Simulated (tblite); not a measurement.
Species: C2H8FPSi2.
Cartesian coordinates in Å at the GFN2-xTB level; atoms count from 1:
```xyz
14
C2H8FPSi2 angstrom
C     -2.717    0.546   -0.535
C     -2.178    0.009    0.548
Si    -0.340    0.066    0.941
F      0.038   -1.400    1.531
P      0.814    0.584   -0.900
Si     2.835   -0.220   -0.391
H     -3.775    0.506   -0.742
H     -2.106    1.049   -1.270
H     -2.818   -0.491    1.265
H      0.023    0.948    2.044
H      0.404   -0.523   -1.618
H      2.813   -1.524    0.273
H      3.552   -0.328   -1.662
H      3.455    0.778    0.480
```

Computed values, GFN2-xTB/tblite, gas phase, harmonic and unscaled. The method is semi-empirical: single wavenumbers can be off by several per cent or more. Modes of hydrogen on phosphorus and silicon can be 10 to 20 % off. One conformer, not necessarily the lowest.

Harmonic wavenumbers (cm⁻¹): 27.7, 62.2, 76.6, 88.8, 115.6, 177.3, 197.8, 342.2, 429.0, 465.4, 488.3, 499.4, 518.4, 603.6, 643.1, 674.5, 717.5, 751.9, 757.0, 769.7, 787.3, 788.9, 922.0, 1001.3, 1020.8, 1259.6, 1407.3, 1665.5, 2253.9, 2258.1, 2262.6, 2282.2, 2327.2, 3038.5, 3070.0, 3095.1.

A = 3100, B = 1065, C = 841.0 MHz; mass 137.989 u (most abundant isotopes); point group C1, symmetry number 1.

Zero-point energy?

½Σν̃ = 18923 cm⁻¹ = 226.37 kJ/mol.

Entropy at 350 K, 1 bar (ideal gas, RRHO, classical rotation)?

Translation 173.64, rotation 123.92, vibration 161.62: S = 459.2 J/(mol K).

And Cp and H(350 K) − H(0)?

Cp = 175.82 J/(mol K), of which vibrations give 142.56 (their classical limit is 36 R = 299.3); H(350 K) − H(0) = 39.04 kJ/mol without the zero-point energy, 27.40 from vibrations.

Which modes carry the vibrational entropy at 350 K?

27.7 cm⁻¹: 26.38; 62.2 cm⁻¹: 19.68; 76.6 cm⁻¹: 17.96; 88.8 cm⁻¹: 16.74; 115.6 cm⁻¹: 14.58; 177.3 cm⁻¹: 11.13 J/(mol K); the other 30 give 55.16 together.

How do the functions run with temperature in this model?

```
T (K)  S (J/(mol K))  Cp (J/(mol K))  H − H(0) (kJ/mol)  G − H(0) (kJ/mol)  ln q(vib)
  100          306.3            84.0               6.10             -24.54       2.73
  200          376.0           122.9              16.38             -58.83       5.83
  300          433.3           160.5              30.62             -99.36       8.66
  500          528.1           210.3              68.17            -195.87      13.90
  800          637.0           252.6             138.19            -371.42      20.75
 1000          695.4           270.9             190.63            -504.81      24.73
```

q(vib) and H(0) count from the zero-point level.

Hindered rotation and anharmonicity are outside this model. Other conformers, if any are populated, would add a mixing term that is left out. The structure is chiral; the term R ln 2 for an equal mix with its mirror image is left out.

The GFN2-xTB harmonic vibrations run behind this (14 atoms in its input) took 0.82 s (wall time) on one thread of Arm Neoverse N1, with a peak memory of 0.18 GiB. The host was shared with other jobs, which can slow a run.
